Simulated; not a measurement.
Start from `CNC[TeH]` and change one atom or group to get `CNCF`.

PBE0-D4/def2-TZVP geometries, multiplicity 1. Each molecule was computed in one conformer, which needn't be the lowest.

Elements past krypton have def2 core potentials.

```
                                          property  `CNC[TeH]`
                 LUMO energy (PBE/def2-TZVPP) / eV       -1.42
                LUMO energy (PBE0/def2-TZVPP) / eV       -0.58
             HOMO energy (ωB97M-V/def2-TZVPP) / eV       -8.21
size of the dipole moment (ωB97M-V/def2-TZVPP) / D        1.81
    size of the dipole moment (PBE/def2-TZVPP) / D        1.80
               LUMO energy (B3LYP/def2-TZVPP) / eV       -0.83
```

What does the change do to each property? (Estimate.)

The program gave:
```csv
property,`CNCF`,shift
LUMO energy (PBE/def2-TZVPP) / eV,0.44,1.86
LUMO energy (PBE0/def2-TZVPP) / eV,1.27,1.85
HOMO energy (ωB97M-V/def2-TZVPP) / eV,-9.63,-1.42
size of the dipole moment (ωB97M-V/def2-TZVPP) / D,1.41,-0.40
size of the dipole moment (PBE/def2-TZVPP) / D,1.40,-0.40
LUMO energy (B3LYP/def2-TZVPP) / eV,0.90,1.73
```

With PBE0 the HOMO falls by 1.16 eV and the LUMO rises by 1.85 eV, so the gap widens by about 3.01 eV. PBE moves the HOMO by -0.76 eV and ωB97M-V by -1.42 eV. The zero-point energy changes by -8.2 kJ/mol with -3 modes. Dipoles are sizes alone; their direction can turn.

B3LYP here is the variant with VWN-RPA as its local correlation; programs differ in this.

Spin–orbit coupling is left out; it splits and shifts lone-pair levels of the heavy atoms by tenths of an eV.

Positive LUMOs are unbound, so they and the gaps depend on the basis.

Wall-clock times of runs on species here (10 to 11 atoms): PBE0-D4/def2-TZVPP single point (2 runs), 2.5 to 2.8 s each; B97M-V/def2-TZVPP single point (2 runs), 6.5 to 9 s each; wB97M-V/def2-TZVPP single point (2 runs), 8 to 12 s each; PBE0-D4/def2-TZVP relaxation (2 runs), 18 to 39 s each; PBE0-D4/def2-TZVP vibrational analysis (2 runs), 1.8 to 2.3 min each. They ran on 2 to 4 threads of AMD EPYC 7B13 (where recorded). Some hosts were shared, and the program was a development build.
